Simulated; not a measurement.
Start from `CCCCCCCCCCC` and change one atom or group to get `CCCCCCCCCCCC`.

PBE0-D4/def2-TZVP geometries, multiplicity 1. Each molecule was computed in one conformer, which needn't be the lowest.

| property | `CCCCCCCCCCC` |
| --- | --- |
| HOMO energy (B3LYP/def2-TZVPP) / eV | -8.24 |
| HOMO energy (ωB97M-V/def2-TZVPP) / eV | -10.71 |
| size of the dipole moment (PBE/def2-TZVPP) / D | 0.08 |
| LUMO energy (B3LYP/def2-TZVPP) / eV | 0.74 |
| LUMO energy (PBE0/def2-TZVPP) / eV | 1.05 |
| HOMO–LUMO gap (PBE0/def2-TZVPP) / eV | 9.47 |

(1) What does the change do to each property? (Best estimate.)

Results:

(1) The calculation gave: 
```json
{"property": "HOMO energy (B3LYP/def2-TZVPP) / eV", "`CCCCCCCCCCCC`": "-8.23", "shift": "0.01"}
{"property": "HOMO energy (ωB97M-V/def2-TZVPP) / eV", "`CCCCCCCCCCCC`": "-10.70", "shift": "0.01"}
{"property": "size of the dipole moment (PBE/def2-TZVPP) / D", "`CCCCCCCCCCCC`": "0.15", "shift": "0.07"}
{"property": "LUMO energy (B3LYP/def2-TZVPP) / eV", "`CCCCCCCCCCCC`": "0.78", "shift": "0.04"}
{"property": "LUMO energy (PBE0/def2-TZVPP) / eV", "`CCCCCCCCCCCC`": "1.08", "shift": "0.03"}
{"property": "HOMO–LUMO gap (PBE0/def2-TZVPP) / eV", "`CCCCCCCCCCCC`": "9.48", "shift": "0.01"}
```

Dipoles are sizes alone; their direction can turn.

B3LYP here is the variant with VWN-RPA as its local correlation; programs differ in this.

Positive LUMOs are unbound, so they and the gaps depend on the basis.

Wall-clock times of runs on species here (35 to 38 atoms): PBE0-D4/def2-TZVPP single point (2 runs), 3.1 to 22 s each; B97M-V/def2-TZVPP single point (2 runs), 6.5 to 26 s each; wB97M-V/def2-TZVPP single point (2 runs), 7 to 32 s each; PBE0-D4/def2-TZVP relaxation (2 runs), 35 to 60 s each. They ran on one NVIDIA H100 GPU, with 11 threads of AMD EPYC 7R13. The hosts were shared with other jobs. The program was a development build.
